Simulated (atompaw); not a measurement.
# PBE PAW (atompaw) dataset for P, non-relativistic all-electron reference.

* Element: phosphorus (P)
* Generator: atompaw 4.2.0.5
* Type: PAW
* Functional: PBE
* Relativity: non-relativistic
* Frozen core: [Ne]
* Valence charge: 5
* Reference configuration: 3s2 3p3
* Partial waves: 3s (bound): rc 1.45 bohr; 3s channel at 2.2 Ry: rc 1.95 bohr; 3p (bound): rc 1.95 bohr; 3p channel at 2.2 Ry: rc 1.95 bohr
* Local potential: bessel scheme, radius 1.35 bohr
* Core correction: smooth core density matched at 1.90 bohr
* Augmentation charge: besselshape compensation charge, radius 1.70 bohr; PAW radius 1.95 bohr; waves and projectors: modrrkj vanderbiltortho

All-electron outer shells of the reference configuration (PBE, non-relativistic, ld1.x):

```csv
shell,level (eV),outermost node (bohr),outermost maximum (bohr)
2p,-124.51,–,0.36
3s,-13.90,0.66,1.58
3p,-5.52,0.64,1.83
```

Question: Is a potential produced?

Answer: No. atompaw 4.2.0.5 stopped with "atompaw: The overlap operator has at least one negative eigenvalue!": the overlap operator built from these waves and projectors is not positive definite.

Timing: the atompaw run behind this lasted 0.31 s of wall time on one thread (processor not recorded).
